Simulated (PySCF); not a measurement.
CH4S2Zn (SMILES C[S][Zn][SH]), singlet, geometry from GFN2-xTB (such geometries of metal compounds can be far from the true shape).

Here is a job for PySCF.
```python
from pyscf import gto, scf, dft, solvent

mol = gto.M(
    atom='''
Zn    0.090180    0.562545    0.512573
S    -2.168270    0.205007    0.479476
H    -2.538819    1.144894    1.326499
S     1.802098   -0.484235   -0.554548
C     0.698443   -1.440109   -1.650987
H    -0.261363   -1.630619   -1.171802
H     1.201324   -2.383055   -1.841747
H     0.561558   -0.899248   -2.583067
''',
    basis='6-31g',
    charge=0,
    spin=0,
    verbose=4,
)

mf = dft.RKS(mol)
mf.xc = 'pbe'
mf = mf.PCM()
mf.with_solvent.method = 'IEF-PCM'
mf.with_solvent.eps = 35.688
mf.kernel()
```

**Question.** What does this run give for the nuclear repulsion energy, number of basis functions, dipole moment?

**Answer.** 
| Quantity | Value |
|---|---|
| nuclear repulsion energy | 383.4546 Eh |
| number of basis functions | 70 |
| dipole moment | 4.30 D |

**Question.** Roughly what does it cost on one core?

**Answer.** around 40 core-seconds (rough).
